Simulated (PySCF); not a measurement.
Two-component Hartree-Fock for Bk(79+) (berkelium, charge +79)

Start: [Ar]. Calculated with PySCF 2.14 in an uncontracted even-tempered set (17 s from 32 bohr⁻², ratio 2.4; 15 p from 42 bohr⁻², ratio 2.4; 4 d from 150 bohr⁻², ratio 2.6; 4 f from 220 bohr⁻², ratio 2.6): generalised Hartree-Fock with the X2C-1e Hamiltonian and a Gaussian nucleus; one run each with spin-orbit coupling (SO) switched off, then screened by Boettger's factors.

| spinor shell | electrons | ε, spin-free (eV) | ε, screened SO (eV) | weight of nominal j (screened SO) | rms radius, screened SO (bohr) |
| --- | --- | --- | --- | --- | --- |
| 1s1/2 | 2 | -139607.4 | -139504.1 | 1.000 | 0.0140 |
| 2s1/2 | 2 | -32418.9 | -32388.0 | 1.000 | 0.0565 |
| 2p1/2 | 2 | -27779.7 | -31563.5 | 1.000 | 0.0470 |
| 2p3/2 | 4 | -27779.7 | -26493.8 | 1.000 | 0.0569 |
| 3s1/2 | 2 | -12730.6 | -12721.5 | 1.000 | 0.138 |
| 3p1/2 | 2 | -11385.6 | -12385.8 | 1.000 | 0.130 |
| 3p3/2 | 4 | -11385.6 | -11033.5 | 1.000 | 0.147 |

```csv
quantity,spin-free,screened SO
E (hartree),-24107.57781,-24225.17989
M_J,0,0
⟨J²⟩,0.000,0.000
⟨L²⟩,0.000,0.202
⟨S²⟩,0.000,0.202
```

Breit and QED terms are absent; they matter most for the inner s and p1/2 levels.

Densities and radii are taken from the X2C orbitals without a picture-change correction, which distorts them close to the nucleus.

Without spin-orbit coupling the j labels of p, d and f shells carry no meaning; the spin-free column gives the mean over the occupied spinors of each nl shell.
